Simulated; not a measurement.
Results of a calculation; reference values are marked as such.
Species: Rf2.5+. Configuration: [Rn] 5f14 6d0.5 7s1 (fractional occupations, a model configuration). Level of theory: scalar-relativistic Kohn-Sham, PBE, spin-unpolarised, spherical densities, point nucleus (a radial shooting solver on a logarithmic mesh with Libxc functionals). Some entries of the table are withheld. Estimate them.

| orbital | occ. | eigenvalue (hartree) | <r> (bohr) | r(max) (bohr) |
|---|---|---|---|---|
| 1s | 2 | -5818.872 | 0.01119 | 0.006308 |
| 2s | 2 | -1144.112 | 0.04696 | 0.03932 |
| 2p | 6 | -897.8256 | 0.04577 | 0.03521 |
| 3s | 2 | (1) | 0.1218 | 0.1126 |
| 3p | 6 | -233.9018 | 0.1295 | 0.1191 |
| 3d | 10 | -187.8267 | 0.1187 | 0.09804 |
| 4s | 2 | -82.45701 | 0.2609 | 0.2497 |
| 4p | 6 | -60.92600 | 0.2876 | 0.2740 |
| 4d | 10 | -43.36299 | 0.2969 | 0.2764 |
| 4f | 14 | (2) | 0.2851 | 0.2350 |
| 5s | 2 | -20.16590 | 0.5242 | 0.5041 |
| 5p | 6 | -13.19105 | 0.5999 | (3) |
| 5d | 10 | -7.05665 | 0.6882 | (4) |
| 6s | 2 | -3.68484 | 1.136 | (5) |
| 6p | 6 | -2.04489 | 1.441 | 1.278 |
| 5f | 14 | -1.47081 | 0.9359 | 0.7415 |
| 7s | 1 | -0.87106 | 2.776 | 2.506 |
| 6d | 0.5 | -0.80205 | 2.195 | 1.802 |

Answer. 
(1) 3s eigenvalue (hartree): -300.3345
(2) 4f eigenvalue (hartree): -26.06827
(3) 5p r(max) (bohr): 0.5696
(4) 5d r(max) (bohr): 0.6318
(5) 6s r(max) (bohr): 1.043

Time and hardware: the calculation behind this needed 0.23 s (wall time) on one thread (processor not recorded).
